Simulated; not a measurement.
Ligand exchange: AuBr + CH4O → AuOH + CH3Br

Species: AuBr, singlet; CH4O (methanol) `CO`, singlet; AuOH `[OH][Au]`, singlet; CH3Br (bromomethane) `CBr`, singlet. The partners trade Br for OH: Au–Br and C–OH bonds give way to Au–OH and C–Br.

Shapes, held fixed at every level: PBE0-D4/def2-TZVP. Programs: an electronic-structure code. The zero-point and thermal change to 298 K, harmonic and unscaled (PBE0-D4/def2-TZVP), is -6.8 kJ/mol.

| level | kind | ΔH(298 K) (kJ/mol) | less CCSD(T)/def2-TZVPP | core time (sum over the molecules) |
| --- | --- | --- | --- | --- |
| r2SCAN-D4/def2-TZVPP | meta-GGA | +109.5 | -6.7 | 18 s |
| B3LYP-D4/def2-TZVPP | global hybrid | +117.1 | +0.9 | 13 s |
| PBE0-D4/def2-TZVPP | global hybrid | +125.1 | +8.9 | 9.9 s |
| wB97M-V/def2-TZVPP | range-separated hybrid | +126.0 | +9.8 | 36 s |
| B2PLYP/def2-TZVPP | double hybrid | +115.1 | -1.1 | 18 s |
| CCSD/def2-TZVPP | coupled cluster or CI | +124.9 | +8.7 | – |
| CCSD(T)/def2-TZVPP | coupled cluster or CI | +116.2 | 0.0 | 47 s |

The highest level, CCSD(T)/def2-TZVPP, gives ΔH(298 K) = +116.2 kJ/mol; the levels span +109.5 to +126.0. The column of differences is taken from that level and isn't an error. No measured value is set beside it here. T1 is large for AuBr (0.022), AuOH (0.030), so single-reference values are less sure there. For atoms past krypton def2 sets carry core potentials with scalar relativity. Relativity is left out for Br. Outer-core shells of Au, Br are correlated in most correlated rows, in sets that cover them unevenly. Core time is wall time times threads, on shared x86 and Arm servers, and rough.

Run times: 28 timed runs behind this (inputs of 2 to 6 atoms) took 0.75 to 29 s of wall time each (median 2.7 s), on 2 threads (processor not recorded). Among them: PBE0-D4/def2-TZVPP single point (4 runs), 0.75 to 1.7 s each; r2SCAN-D4/def2-TZVPP single point (4 runs), 1.2 to 2.8 s each; wB97M-V/def2-TZVPP single point (4 runs), 2.9 to 6 s each; PBE0-D4/def2-TZVP vibrational analysis (4 runs), 13 to 29 s each. Each time covers all that its run computed. The program was a development build.
